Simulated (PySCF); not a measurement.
## $^{17}$O chemical shifts

Computed data (PySCF): GIAO PBE0/pcSseg-1 shieldings, GFN2-xTB geometry. Relativity neglected, isolated molecule, one conformer, rapidly exchanging positions averaged.

Shieldings were converted by a linear fit to measured shifts: $^{17}$O (scatter 10.7 ppm rms, 12.2 ppm with the 3 outliers that the fit left out vs liquid water, solution or neat liquid). A few per cent of atoms miss by over 2 rms, more outside the fitted compound classes.

**Question.** Give the $^{17}$O shifts of `FC(F)(F)CO[SiH2][SiH3]`, `C[P@](=O)(O)c1ccccc1`, `CO[Si@@H]([SiH3])C(F)(F)F`.

**Answer.** 
```
                                                           compound                environment  δ (ppm)
                                             FC(F)(F)CO[SiH2][SiH3]     oxygen bonded to C, Si    -46.4
[CH3:1][P@:2](=[O:3])([OH:4])[c:5]1[cH:6][cH:7][cH:8][cH:9][cH:10]1             O3: P=O oxygen     89.2
[CH3:1][P@:2](=[O:3])([OH:4])[c:5]1[cH:6][cH:7][cH:8][cH:9][cH:10]1  O4: oxygen bonded to P, H     65.5
                                          CO[Si@@H]([SiH3])C(F)(F)F     oxygen bonded to C, Si    -40.5
```

**Question.** Order these by $^{17}$O shift, lowest first.
A. C#Cc1cc(C(=O)Cl)ccc1C
B. O[SiH](O)S[SiH]1CC1
C. COC1=CC=C(CCl)C=CC1
D. FC(F)(F)CO[SiH2][SiH3]

**Answer.** D (-46.4 ppm, oxygen bonded to C, Si), B (17.8 ppm, oxygen bonded to Si, H), C (79.9 ppm, ether oxygen), A (470.7 ppm, carbonyl oxygen).

Run times: 7 timed runs behind this (PBE0/pcSseg-1 NMR shielding; inputs of 15 to 22 atoms) needed 18 s to 1.7 min of wall time each (median 64 s), on one thread of various AMD EPYC, Arm Neoverse and Intel Xeon processors (where recorded). Some hosts were shared with other jobs.
